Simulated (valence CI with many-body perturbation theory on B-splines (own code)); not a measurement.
## Questions on Og85+

Calculated by valence CI with perturbative core correlation (CI+MBPT): five valence electrons over a frozen Dirac-Fock core [Ar] 3d10, radial functions for each j: 9 s, 9 p, 8 d, 6 f, 3 g, 1 h, with the one-electron correlation potential Σ1 (screened to all orders), the two-electron term Σ2, the three-electron term Σ3, Breit, model QED; selected single and double excitations, second order for the rest, scaled by the run's own slope (own B-spline code, finite nucleus).

The last digits are not significant, and no measured levels were compared; by estimate large intervals hold to a few tenths of a per cent, small ones and those within an open d or f shell to about a per cent. Among the levels kept, up to 770 cm⁻¹ of a level comes from second order outside the variational space, and about a tenth of that is noise between levels of different J, which matters for small intervals. The start configuration was taken from a lighter ion of the sequence.

Levels are named by their leading jj configuration (3d3/2^4 stands for four electrons in 3d with j = 3/2), which in mixed levels can hold well under half, so a name can repeat and another be missing.

Rates and lifetimes use the calculated energies. Strong lines usually hold to 10 to 20 %, long lifetimes can be off by a factor of two.

Task: What is the ground level?

Result: (4s^2 4p1/2^2 4p3/2) J=3/2, composition 50 % 4s2 4p3 2P° + 28 % 4s2 4p3 2D° + 23 % 4s2 4p3 4S°, g = 1.321.

Task: Among levels below 1957.3 eV, which E1 lines absorb most strongly from the ground level?

Result: to (4s^2 4p1/2 4p3/2 4d3/2) J=5/2 at 0.7474 nm, f = 1.05; to (4s^2 4p1/2 4p3/2 4d3/2) J=3/2 at 0.7456 nm, f = 1.02; to (4s 4p1/2^2 4p3/2^2) J=3/2 at 0.7971 nm, f = 0.494.

Task: How well does LS coupling describe the low levels?

Result: Among the lowest 20 levels the leading LS term, summed over configurations, holds 54 % on average. For single configurations the figures are 53 % in LS and 98 % in jj coupling. Terms mix most in the J = 5/2 level at 1844.9 eV, where the leading one holds 29 %.

Task: What are the static dipole polarisabilities of the lowest levels?

Result: (4s^2 4p1/2^2 4p3/2) J=3/2 0.00216 (tensor 3.8e-05) bohr³, of which the core gives 0.000214.

Task: What is the ionisation energy?

Result: 7580.2 eV.

The run behind this took 78 s on one thread of Intel Xeon Platinum 8488C (Sapphire Rapids). The host was shared, so the time is rough.
